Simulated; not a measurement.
Species: Og. Configuration: [Rn] 5f14 6d10 7s2 7p6 (a chosen configuration; the ground configuration is not known). Method: Dirac Kohn-Sham, PBEsol, spin-unpolarised, spherical densities, point nucleus; computed with a radial shooting solver on a logarithmic mesh with Libxc functionals.

Normalised radial functions P(r) = r R(r) (large component), r in bohr:

```
   r/bohr * 5f7/2, o 7p1/2, + 7p3/2 (the largest magnitude, 1.43, reaches the edge; | marks zero, & curves that meet)
 0.001296                             &o
 0.001521                             &o
 0.001785                             &o
 0.002095                             &o
 0.002458                             &o
 0.002885                             &o
 0.003386                             &o
 0.003973                             &o
 0.004662                             &o
 0.005471                             & o
 0.006421                             *+o
 0.007535                             *+o
 0.008772                             *+o
  0.01029                             *+o
  0.01208                             *+o
  0.01418                             *+o
  0.01664                             *+o
  0.01952                             * &
  0.02291                             *o+
  0.02688                             *&
  0.03155                             o&
  0.03702                            o|&
  0.04345                           o + *
  0.05099                          o +|  *
  0.05983                          o +|   *
  0.06965                          o+ |     *
  0.08174                           & |       *
  0.09592                           + o         *
   0.1126                            +| o          *
   0.1321                             +  o           *
    0.155                             | + o           *
   0.1819                             |  &           *
   0.2135                             |o +       *
   0.2505                           o |+   *
    0.294                        o * +|
    0.345                 *      o +  |
   0.4049         *               +o  |
   0.4751    *                     +  |o
   0.5531  *                          +    o
   0.6491    *                        |  +    o
   0.7617        *                    |    + o
   0.8939              *              |   o +
    1.049                   *       o |   +
    1.231                     o *     |+
    1.445                o        +*  |
    1.695              o      +      *|
    1.989              o   +          *
    2.334                o+           *
     2.74                 + o         *
    3.215                  +   o      *
    3.743                    +    o   *
    4.392                       +   o *
    5.154                         +  o*
    6.048                          +  &
    7.098                            +&
    8.329                            +&
    9.775                             &
```

5f7/2: eigenvalue -146.72 eV, 1 radial node at r = 0.279 bohr, <r> = 0.621 bohr, 90 % of the charge inside 0.923 bohr. 7p1/2: eigenvalue -14.777 eV, 5 radial nodes at r = 0.0311, 0.0974, 0.223, 0.462, 0.993 bohr, <r> = 2.08 bohr, 90 % of the charge inside 3.04 bohr. 7p3/2: eigenvalue -5.499 eV, 5 radial nodes at r = 0.0454, 0.125, 0.275, 0.567, 1.26 bohr, <r> = 2.97 bohr, 90 % of the charge inside 4.43 bohr.

The calculation behind this took 0.19 s of wall time on one thread (processor not recorded).
